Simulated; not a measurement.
Nudged elastic band run: C4H14N2Si

The input (input.yaml):

```yaml
crystal:
  periodic: [false, false, false]
  atoms:
    - { symbol: Si, position_ang: [-0.333142, 0.095261, 0.203856] }
    - { symbol: "N", position_ang: [0.381908, -0.051381, 1.784587] }
    - { symbol: C, position_ang: [-0.048112, 0.735452, 2.930663] }
    - { symbol: H, position_ang: [-1.039902, 1.177125, 2.738982] }
    - { symbol: H, position_ang: [-0.123257, 0.099766, 3.83781] }
    - { symbol: H, position_ang: [0.656418, 1.563159, 3.165418] }
    - { symbol: C, position_ang: [1.669858, -0.704652, 1.971794] }
    - { symbol: H, position_ang: [1.64726, -1.374773, 2.856311] }
    - { symbol: H, position_ang: [1.910803, -1.320415, 1.088831] }
    - { symbol: H, position_ang: [2.495487, 0.023954, 2.127219] }
    - { symbol: H, position_ang: [0.425164, 0.891937, -0.830054] }
    - { symbol: H, position_ang: [-1.631947, 0.805284, 0.499437] }
    - { symbol: "N", position_ang: [-0.433359, -1.478645, -0.532882] }
    - { symbol: C, position_ang: [-1.090825, -2.588658, 0.142455] }
    - { symbol: H, position_ang: [-1.208538, -2.360505, 1.214841] }
    - { symbol: H, position_ang: [-2.09466, -2.80665, -0.282342] }
    - { symbol: H, position_ang: [-0.486215, -3.515303, 0.058089] }
    - { symbol: C, position_ang: [-0.184246, -1.717779, -1.945749] }
    - { symbol: H, position_ang: [-1.121756, -1.884406, -2.519296] }
    - { symbol: H, position_ang: [0.338438, -0.855937, -2.392358] }
    - { symbol: H, position_ang: [0.451626, -2.616732, -2.086117] }
basis:
  gaussian: { orbitals: "6-31G*" }
hamiltonian:
  xc: pbe
neb:
  order_check: false
  images: 5
  f_tol: 0.05
  max_iterations: 60
  final_atoms:
    - { symbol: Si, position_ang: [0.01621205, 0.27596776, -0.36078484] }
    - { symbol: "N", position_ang: [1.19010321, -0.16849007, 1.45151791] }
    - { symbol: C, position_ang: [0.5672024, -1.11411005, 2.3965302] }
    - { symbol: H, position_ang: [0.31678223, -2.03993932, 1.85773313] }
    - { symbol: H, position_ang: [1.22675008, -1.34617548, 3.25575905] }
    - { symbol: H, position_ang: [-0.36676128, -0.66325975, 2.76767673] }
    - { symbol: C, position_ang: [1.55975234, 1.11423376, 2.08134551] }
    - { symbol: H, position_ang: [2.2572053, 0.97903785, 2.92905781] }
    - { symbol: H, position_ang: [2.0191119, 1.76266092, 1.31804564] }
    - { symbol: H, position_ang: [0.6389715, 1.59949052, 2.44227201] }
    - { symbol: H, position_ang: [2.03840667, -0.5971016, 1.05942106] }
    - { symbol: H, position_ang: [-1.04453948, 0.79330603, 0.64949252] }
    - { symbol: "N", position_ang: [-0.77255313, -1.2894136, -0.6520481] }
    - { symbol: C, position_ang: [-1.94846552, -1.8415431, 0.00439545] }
    - { symbol: H, position_ang: [-2.34055386, -1.12622825, 0.74321251] }
    - { symbol: H, position_ang: [-2.75358705, -2.05751667, -0.73120435] }
    - { symbol: H, position_ang: [-1.73155131, -2.80123919, 0.52666159] }
    - { symbol: C, position_ang: [-0.27445752, -2.16237888, -1.70754686] }
    - { symbol: H, position_ang: [-1.06299314, -2.38123397, -2.45942543] }
    - { symbol: H, position_ang: [0.56941378, -1.67786723, -2.227205] }
    - { symbol: H, position_ang: [0.07655381, -3.14209765, -1.31341156] }
  initial_path:
    images:
      - { positions_ang: [[-0.333142, 0.095261, 0.203856], [0.381908, -0.051381, 1.784587], [-0.048112, 0.735452, 2.930663], [-1.039902, 1.177125, 2.738982], [-0.123257, 0.099766, 3.83781], [0.656418, 1.563159, 3.165418], [1.669858, -0.704652, 1.971794], [1.64726, -1.374773, 2.856311], [1.910803, -1.320415, 1.088831], [2.495487, 0.023954, 2.127219], [0.425164, 0.891937, -0.830054], [-1.631947, 0.805284, 0.499437], [-0.433359, -1.478645, -0.532882], [-1.090825, -2.588658, 0.142455], [-1.208538, -2.360505, 1.214841], [-2.09466, -2.80665, -0.282342], [-0.486215, -3.515303, 0.058089], [-0.184246, -1.717779, -1.945749], [-1.121756, -1.884406, -2.519296], [0.338438, -0.855937, -2.392358], [0.451626, -2.616732, -2.086117]] }
      - { positions_ang: [[-0.21899115, 0.06438905, 0.13701377], [0.61846002, -0.03009959, 1.75935274], [-0.0795794, 0.36196076, 2.75433159], [-0.94631153, 0.44624177, 2.40187014], [-0.04404949, -0.25408799, 3.663409], [0.1989798, 1.21599308, 3.00582285], [1.87221671, -0.33522822, 2.1429556], [1.93557667, -1.04593299, 2.97973376], [2.32071125, -0.70115773, 1.32618315], [2.35514278, 0.46849087, 2.42327024], [0.82765675, 0.6032229, -0.43679894], [-1.31455781, 0.93209683, 0.16599415], [-0.55719134, -1.48325322, -0.56743541], [-1.24870557, -2.51316759, 0.18602058], [-1.21371595, -2.30523944, 1.24867207], [-2.27848106, -2.57962082, -0.12323255], [-0.79000901, -3.48488369, 0.03741086], [-0.35728572, -1.75560214, -1.9849442], [-1.24624428, -1.688493, -2.55562616], [0.32331412, -1.07966998, -2.41034619], [0.02406722, -2.71985687, -2.12216208]] }
      - { positions_ang: [[-0.1048403, 0.03351709, 0.07017154], [0.85501204, -0.00881817, 1.73411847], [-0.11104679, -0.01153047, 2.57800019], [-0.85272106, -0.28464146, 2.06475828], [0.03515801, -0.60794198, 3.489008], [-0.2584584, 0.86882716, 2.8462277], [2.07457542, 0.03419556, 2.31411721], [2.22389334, -0.71709298, 3.10315653], [2.73061949, -0.08190046, 1.56353531], [2.21479855, 0.91302775, 2.71932149], [1.23014949, 0.31450881, -0.04354387], [-0.99716862, 1.05890966, -0.16744871], [-0.68102368, -1.48786145, -0.60198881], [-1.40658613, -2.43767717, 0.22958617], [-1.2188939, -2.24997388, 1.28250315], [-2.46230213, -2.35259164, 0.03587691], [-1.09380303, -3.45446437, 0.01673271], [-0.53032544, -1.79342528, -2.02413939], [-1.37073257, -1.49258, -2.59195632], [0.30819024, -1.30340297, -2.42833437], [-0.40349156, -2.82298174, -2.15820716]] }
      - { positions_ang: [[0.00931054, 0.00264514, 0.00332931], [1.09156406, 0.01246324, 1.70888421], [-0.14251419, -0.38502171, 2.40166878], [-0.75913059, -1.01552469, 1.72764642], [0.11436552, -0.96179597, 3.314607], [-0.7158966, 0.52166124, 2.68663255], [2.27693413, 0.40361935, 2.48527881], [2.51221001, -0.38825298, 3.22657929], [3.14052774, 0.5373568, 1.80088746], [2.07445433, 1.35756462, 3.01537273], [1.63264224, 0.02579471, 0.34971119], [-0.67977943, 1.18572249, -0.50089156], [-0.80485602, -1.49246967, -0.63654222], [-1.5644667, -2.36218676, 0.27315175], [-1.22407185, -2.19470832, 1.31633422], [-2.64612319, -2.12556246, 0.19498636], [-1.39759704, -3.42404506, -0.00394543], [-0.70336515, -1.83124842, -2.06333459], [-1.49522085, -1.29666699, -2.62828649], [0.29306636, -1.52713595, -2.44632256], [-0.83105033, -2.9261066, -2.19425225]] }
      - { positions_ang: [[0.01161105, 0.09375268, -0.11804207], [1.12441045, -0.04785453, 1.62309544], [0.09405801, -0.62805116, 2.39995592], [-0.40049298, -1.35699624, 1.77100865], [0.48516038, -1.08992247, 3.29499102], [-0.59951816, 0.12668757, 2.71364728], [2.03787354, 0.64049082, 2.35063438], [2.42720844, 0.06751063, 3.12740546], [2.76672246, 0.94579151, 1.63994019], [1.59596005, 1.43820659, 2.82433916], [1.76789705, -0.18183739, 0.58628115], [-0.80136611, 1.054917, -0.1174302], [-0.79408839, -1.42478432, -0.64171084], [-1.69246631, -2.18863887, 0.18356632], [-1.59623252, -1.8385483, 1.12529365], [-2.68194448, -2.10288053, -0.11374387], [-1.50891513, -3.2164431, 0.17292358], [-0.56039594, -1.94162524, -1.94473868], [-1.35114495, -1.65818932, -2.57199947], [0.38518217, -1.57737971, -2.37328337], [-0.52851562, -2.99810362, -1.90063868]] }
      - { positions_ang: [[0.01391155, 0.18486022, -0.23941345], [1.15725683, -0.1081723, 1.53730668], [0.33063021, -0.8710806, 2.39824306], [-0.04185538, -1.69846778, 1.81437089], [0.85595523, -1.21804898, 3.27537504], [-0.48313972, -0.26828609, 2.740662], [1.79881294, 0.87736229, 2.21598994], [2.34220687, 0.52327424, 3.02823163], [2.39291718, 1.35422622, 1.47899292], [1.11746578, 1.51884855, 2.63330559], [1.90315186, -0.3894695, 0.82285111], [-0.92295279, 0.92411152, 0.26603116], [-0.78332076, -1.35709896, -0.64687947], [-1.82046592, -2.01509099, 0.09398089], [-1.96839319, -1.48238827, 0.93425308], [-2.71776576, -2.0801986, -0.42247411], [-1.62023322, -3.00884115, 0.34979258], [-0.41742673, -2.05200206, -1.82614277], [-1.20706904, -2.01971165, -2.51571245], [0.47729797, -1.62762347, -2.30024418], [-0.2259809, -3.07010064, -1.60702512]] }
      - { positions_ang: [[0.01621205, 0.27596776, -0.36078484], [1.19010321, -0.16849007, 1.45151791], [0.5672024, -1.11411005, 2.3965302], [0.31678223, -2.03993932, 1.85773313], [1.22675008, -1.34617548, 3.25575905], [-0.36676128, -0.66325975, 2.76767673], [1.55975234, 1.11423376, 2.08134551], [2.2572053, 0.97903785, 2.92905781], [2.0191119, 1.76266092, 1.31804564], [0.6389715, 1.59949052, 2.44227201], [2.03840667, -0.5971016, 1.05942106], [-1.04453948, 0.79330603, 0.64949252], [-0.77255313, -1.2894136, -0.6520481], [-1.94846552, -1.8415431, 0.00439545], [-2.34055386, -1.12622825, 0.74321251], [-2.75358705, -2.05751667, -0.73120435], [-1.73155131, -2.80123919, 0.52666159], [-0.27445752, -2.16237888, -1.70754686], [-1.06299314, -2.38123397, -2.45942543], [0.56941378, -1.67786723, -2.227205], [0.07655381, -3.14209765, -1.31341156]] }
```

Launched with:

```bash
$ dft run input.yaml --threads 4 --pin off --max-ram 5120MiB --backend cpu --events-out ev --progress --plain --runs-dir out
```

Output, in part (warnings, iteration lines, the closing report on the highest movable image, with atoms numbered from 0):

```
NEB end point (image 0): max|allowed force component| = 2.316e-2 eV/Å (the criterion of neb.relax_end_points is 1.000e-2)
NEB end point (image 6): max|allowed force component| = 1.841e-2 eV/Å (the criterion of neb.relax_end_points is 1.000e-2)
NEB iter   1: max|band force component| = 9.029e0 eV/Å  barrier→ = 6.7262 eV  barrier← = 5.5703 eV  Δτ_max = 0.2000 Å  (219 SCF iters)
NEB iter   2: max|band force component| = 3.087e0 eV/Å  barrier→ = 4.0102 eV  barrier← = 2.8544 eV  Δτ_max = 0.2000 Å  (172 SCF iters)
NEB iter   3: max|band force component| = 3.263e0 eV/Å  barrier→ = 3.1548 eV  barrier← = 1.9990 eV  Δτ_max = 0.1021 Å  (156 SCF iters)
NEB iter   4: max|band force component| = 1.940e0 eV/Å  barrier→ = 2.9026 eV  barrier← = 1.7468 eV  Δτ_max = 0.2000 Å  (153 SCF iters)
NEB iter   5: max|band force component| = 2.598e0 eV/Å  barrier→ = 2.4659 eV  barrier← = 1.3101 eV  Δτ_max = 0.1966 Å  (153 SCF iters)
NEB iter   6: max|band force component| = 9.432e-1 eV/Å  barrier→ = 2.0157 eV  barrier← = 0.8599 eV  Δτ_max = 0.2000 Å  (149 SCF iters)
NEB iter   7: max|band force component| = 1.441e0 eV/Å  barrier→ = 1.7233 eV  barrier← = 0.5675 eV  Δτ_max = 0.1983 Å  (149 SCF iters)
NEB iter   8: max|band force component| = 3.810e-1 eV/Å  barrier→ = 1.4843 eV  barrier← = 0.3285 eV  CI = image 4  Δτ_max = 0.1996 Å  (145 SCF iters)
NEB iter   9: max|band force component| = 3.420e-1 eV/Å  barrier→ = 1.4609 eV  barrier← = 0.3051 eV  CI = image 4  Δτ_max = 0.1990 Å  (148 SCF iters)
NEB iter  10: max|band force component| = 8.358e-1 eV/Å  barrier→ = 1.5391 eV  barrier← = 0.3833 eV  CI = image 4  Δτ_max = 0.2000 Å  (148 SCF iters)
NEB iter  11: max|band force component| = 1.262e0 eV/Å  barrier→ = 1.7089 eV  barrier← = 0.5531 eV  CI = image 4  Δτ_max = 0.2000 Å  (147 SCF iters)
NEB iter  12: max|band force component| = 1.353e0 eV/Å  barrier→ = 1.9070 eV  barrier← = 0.7512 eV  CI = image 4  Δτ_max = 0.2000 Å  (147 SCF iters)
NEB iter  13: max|band force component| = 1.575e0 eV/Å  barrier→ = 2.2557 eV  barrier← = 1.0999 eV  CI = image 4  Δτ_max = 0.1995 Å  (150 SCF iters)
NEB iter  14: max|band force component| = 2.048e0 eV/Å  barrier→ = 2.4607 eV  barrier← = 1.3049 eV  CI = image 4  Δτ_max = 0.1990 Å  (148 SCF iters)
NEB iter  15: max|band force component| = 1.757e0 eV/Å  barrier→ = 2.3361 eV  barrier← = 1.1803 eV  CI = image 4  Δτ_max = 0.1990 Å  (148 SCF iters)
NEB iter  16: max|band force component| = 1.808e0 eV/Å  barrier→ = 2.3231 eV  barrier← = 1.1672 eV  CI = image 4  Δτ_max = 0.1989 Å  (146 SCF iters)
NEB iter  17: max|band force component| = 1.763e0 eV/Å  barrier→ = 2.3420 eV  barrier← = 1.1862 eV  CI = image 4  Δτ_max = 0.1989 Å  (148 SCF iters)
NEB iter  18: max|band force component| = 1.679e0 eV/Å  barrier→ = 2.3968 eV  barrier← = 1.2410 eV  CI = image 4  Δτ_max = 0.2000 Å  (148 SCF iters)
NEB iter  19: max|band force component| = 1.450e0 eV/Å  barrier→ = 2.5164 eV  barrier← = 1.3606 eV  CI = image 4  Δτ_max = 0.1990 Å  (148 SCF iters)
NEB iter  20: max|band force component| = 1.056e0 eV/Å  barrier→ = 2.6449 eV  barrier← = 1.4891 eV  CI = image 4  Δτ_max = 0.2000 Å  (151 SCF iters)
NEB iter  21: max|band force component| = 2.995e-1 eV/Å  barrier→ = 2.5983 eV  barrier← = 1.4425 eV  CI = image 4  Δτ_max = 0.1988 Å  (150 SCF iters)
NEB iter  22: max|band force component| = 2.805e-1 eV/Å  barrier→ = 2.5674 eV  barrier← = 1.4116 eV  CI = image 4  Δτ_max = 0.1003 Å  (150 SCF iters)
NEB iter  23: max|band force component| = 1.962e-1 eV/Å  barrier→ = 2.5550 eV  barrier← = 1.3992 eV  CI = image 4  Δτ_max = 0.1004 Å  (153 SCF iters)
NEB iter  24: max|band force component| = 6.065e-1 eV/Å  barrier→ = 2.5455 eV  barrier← = 1.3897 eV  CI = image 4  Δτ_max = 0.0499 Å  (154 SCF iters)
NEB iter  25: max|band force component| = 8.010e-2 eV/Å  barrier→ = 2.5438 eV  barrier← = 1.3880 eV  CI = image 4  Δτ_max = 0.0646 Å  (156 SCF iters)
NEB iter  26: max|band force component| = 4.979e-2 eV/Å  barrier→ = 2.5420 eV  barrier← = 1.3861 eV  CI = image 4  Δτ_max = 0.0550 Å  (154 SCF iters)
NEB iter  27: max|band force component| = 2.202e-1 eV/Å  barrier→ = 2.5410 eV  barrier← = 1.3852 eV  CI = image 4  Δτ_max = 0.0760 Å  (31 SCF iters)
NEB iter  28: max|band force component| = 2.536e-2 eV/Å  barrier→ = 2.5407 eV  barrier← = 1.3848 eV  CI = image 4  Δτ_max = 0.0346 Å  (152 SCF iters)
NEB iter  29: max|band force component| = 9.335e-2 eV/Å  barrier→ = 2.5406 eV  barrier← = 1.3848 eV  CI = image 4  Δτ_max = 0.0245 Å  (32 SCF iters)
NEB iter  30: max|band force component| = 4.937e-2 eV/Å  barrier→ = 2.5405 eV  barrier← = 1.3847 eV  CI = image 4  Δτ_max = 0.0000 Å  (337 SCF iters)
Total energy: -15217.42337961 eV, -559.2299944606 hartree
Atom 0 at     0.235736     0.098902    -0.228904 Å, force    -0.005746     0.004938     0.002785 eV/Å
Atom 1 at     1.133145    -0.191281     1.492998 Å, force     0.002926     0.000931     0.006684 eV/Å
Atom 2 at     0.920046    -1.387142     2.288847 Å, force     0.008790     0.004368     0.002348 eV/Å
Atom 3 at     0.806669    -2.256180     1.617444 Å, force    -0.000043     0.002004    -0.001890 eV/Å
Atom 4 at     1.774326    -1.575591     2.967849 Å, force    -0.000807    -0.002376     0.003202 eV/Å
Atom 5 at    -0.002835    -1.313930     2.904008 Å, force    -0.001095     0.000715    -0.000156 eV/Å
Atom 6 at     1.429166     1.030835     2.216817 Å, force    -0.002291    -0.008428    -0.001115 eV/Å
Atom 7 at     2.259245     0.891431     2.935725 Å, force     0.000377    -0.000339     0.001767 eV/Å
Atom 8 at     1.729262     1.812205     1.490314 Å, force    -0.000601    -0.001040    -0.001955 eV/Å
Atom 9 at     0.540660     1.410711     2.765722 Å, force    -0.001345     0.000117     0.000101 eV/Å
Atom 10 at     1.788506    -0.208264     0.201874 Å, force     0.002284    -0.001714    -0.005412 eV/Å
Atom 11 at    -0.736758     1.218733     0.124530 Å, force    -0.000558     0.002165    -0.006506 eV/Å
Atom 12 at    -0.815227    -1.242184    -0.611349 Å, force     0.000378    -0.001313     0.004897 eV/Å
Atom 13 at    -2.189208    -1.363986    -0.141155 Å, force    -0.001697    -0.000742    -0.002453 eV/Å
Atom 14 at    -2.526181    -0.412390     0.299706 Å, force     0.000761    -0.000719    -0.000409 eV/Å
Atom 15 at    -2.871994    -1.619891    -0.977721 Å, force    -0.001062     0.000200    -0.000601 eV/Å
Atom 16 at    -2.297948    -2.157819     0.629715 Å, force     0.001316    -0.000073    -0.001049 eV/Å
Atom 17 at    -0.344197    -2.415603    -1.335063 Å, force    -0.000996     0.000115    -0.000525 eV/Å
Atom 18 at    -1.004377    -2.639197    -2.198896 Å, force    -0.000354     0.000253    -0.000503 eV/Å
Atom 19 at     0.674907    -2.239627    -1.716679 Å, force     0.000305     0.000255     0.000318 eV/Å
Atom 20 at    -0.321939    -3.323631    -0.694284 Å, force    -0.000542     0.000684     0.000471 eV/Å
Dipole moment:    -0.065615    -0.237673     0.342838 e Å
```

The forces met the threshold. The band force fell under the threshold earlier too, but the program's further tests of the path sent the band on. A structure lower than the first end lies on the path between it and the top, so the climb from that side starts below the end, which may itself be a saddle point or a shallow side well. Neighbouring images differ by up to 2.5 eV, so the band resolves the path poorly. A vibrational analysis at the climbing image gives one clearly imaginary mode, 1304i cm⁻¹: a first-order saddle point. The orbitals stay closed-shell, which can raise the energy where a bond breaks towards radicals; this wasn't checked here.

Final band (atoms are numbered from 1 in the order of the input):

| image | path coordinate (Å) | energy (eV) | Si1–H11 (Å) | N2–H11 (Å) |
| --- | --- | --- | --- | --- |
| 0 | 0.00 | 0.00 | 1.51 | 2.78 |
| 1 | 3.25 | -0.01 | 1.50 | 2.62 |
| 2 | 6.50 | 0.00 | 1.50 | 2.54 |
| 3 | 9.75 | 0.04 | 1.51 | 2.55 |
| 4 | 13.00 | 2.54 | 1.64 | 1.45 |
| 5 | 14.47 | 1.17 | 2.58 | 1.03 |
| 6 | 15.94 | 1.16 | 2.62 | 1.03 |

The run took 5.9 min on 4 threads of Arm Neoverse V1, with other jobs on the host, peak memory 0.23 GiB.
